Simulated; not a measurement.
Sg+, 105 electrons, occupied as [Rn] 5f13 6d3 7s2 7p1 (not the ground configuration). All-electron calculation, Dirac Kohn-Sham, LDA (Slater exchange, Perdew-Wang correlation), spin-unpolarised, spherical densities, point nucleus; open shells fill j = l - 1/2 first. Program: a radial shooting solver on a logarithmic mesh with Libxc functionals.

Radial electron density D(r) = 4 pi r^2 rho(r):

r (bohr)  D(r) (e/bohr)
0.001729          92.30
0.002381          120.3
0.003305          149.6
0.004552          172.6
0.006319          182.5
0.008701          175.1
0.01198           159.2
0.01663           157.1
0.02291           183.4
0.0318            211.4
0.04379           196.6
0.06079           174.6
0.08372           204.6
0.1162            196.2
0.16              144.5
0.2204            162.2
0.306             120.6
0.4214            64.85
0.5849            61.06
0.8055            40.26
1.118             20.88
1.54              9.354
2.138             3.925
2.944             1.789
4.054            0.5201
5.628           0.06360
7.75           0.002917

D(r) has 5 maxima, at r = 0.00642, 0.0336, 0.0967, 0.231, 0.519 bohr, and minima at 0.0146, 0.0594, 0.168, 0.471 bohr, inside which lie 2.18, 10.66, 30.36, 64.11 electrons.

Time and hardware: the run behind this needed 0.25 s (wall time) on one thread (processor not recorded).
